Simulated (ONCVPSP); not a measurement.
# Building the ONCV potential for I (PBEsol, non-relativistic).

ONCVPSP 4.0.1 input, shortened (lines: element, Z, core and valence counts, functional; n l f; lmax; l rc ep ncon nbas qcut; lloc lpopt rc5 dvloc0; l nproj debl; icmod fcfact rcfact), PBEsol, non-relativistic:

```
  I 53.00    9    2  -116133      upf
    1    0    2.00
    2    0    2.00
    2    1    6.00
    3    0    2.00
    3    1    6.00
    3    2   10.00
    4    0    2.00
    4    1    6.00
    4    2   10.00
    5    0    1.75
    5    1    5.25
    1
    0    1.70    0.00    4    8    4.40
    1    2.15    0.00    4    8    4.20
    4    5    1.40    0.00
    0    1    0.80
    1    1    2.70
    3    5.75    1.25
```

All-electron outer shells of the reference configuration (PBEsol, non-relativistic, ld1.x):

```
shell  level (eV)  outermost node (bohr)  outermost maximum (bohr)
   4p     -124.76                   0.38                      0.73
   4d      -52.89                   0.35                      0.77
   5s      -16.20                   0.92                      1.76
   5p       -7.27                   0.97                      2.05
```

Task: Is a potential produced?

Result: No. ONCVPSP 4.0.1 stopped with "ERROR pspot: first pseudo wave function has node, program will stop": the optimised pseudo-wave of the first projector has a node, so the radial equation cannot be inverted for a potential. It happened in the s channel.

The ONCVPSP run behind this lasted 0.3 s of wall time on one thread (processor not recorded).
